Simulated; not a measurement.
**Ligand exchange: CH4S + SnH(SH)3 → CH4S2 + SnH2(SH)2**

Gas-phase species: CH4S (methanethiol) `CS`, singlet; SnH(SH)3, singlet; CH4S2 (methyl hydrodisulfide) `CSS`, singlet; SnH2(SH)2, singlet. The partners trade H for SH: S–H and Sn–SH bonds give way to S–SH and Sn–H.

Shapes, held fixed at every level: PBE0-D4/def2-TZVP. Flexible molecules stand in one conformer, not always the lowest. Programs: an electronic-structure code. Electronic energies: no zero-point or thermal term.

Task: Estimate ΔE of this reaction.

Result: The highest level, CCSD(T)/def2-TZVPP, gives ΔE = +96.8 kJ/mol; the levels span +85.4 to +111.6. The column of differences is taken from that level and isn't an error. No measured value is set beside it here. For atoms past krypton def2 sets carry core potentials with scalar relativity. Outer-core shells of Sn are correlated, in sets that cover them unevenly. Core time is wall time times threads, on shared x86 and Arm servers, and rough.

| level | kind | ΔE (kJ/mol) | less CCSD(T)/def2-TZVPP | core time (sum over the molecules) |
| --- | --- | --- | --- | --- |
| HF/def2-SVP | Hartree–Fock | +111.6 | +14.8 | – |
| PBE-D4/def2-TZVPP | GGA | +85.4 | -11.4 | 22 s |
| BHLYP-D4/def2-TZVPP | global hybrid | +96.1 | -0.7 | 29 s |
| PBE0-D4/def2-TZVPP | global hybrid | +90.2 | -6.6 | 28 s |
| wB97M-V/def2-TZVPP | range-separated hybrid | +91.2 | -5.6 | 1.7 min |
| wB97X-V/def2-TZVPP | range-separated hybrid | +91.0 | -5.8 | 74 s |
| B2PLYP/def2-TZVPP | double hybrid | +92.6 | -4.2 | 49 s |
| CCSD(T)/def2-TZVPP | coupled cluster or CI | +96.8 | 0.0 | – |

Time and hardware: 35 timed runs behind this (inputs of 6 to 8 atoms) needed 0.2 s to 2.6 min of wall time each (median 3.9 s), on 2 to 4 threads of Arm Neoverse V1 or Intel Xeon 6975P-C (where recorded). Of these: CCSD(T)/def2-SVP single point (4 runs), 0.2 to 4.4 s each; PBE0-D4/def2-TZVP vibrational analysis (3 runs), 7.5 s to 2.3 min each. This isn't a like-for-like benchmark. Some hosts were shared, and the program was a development build.
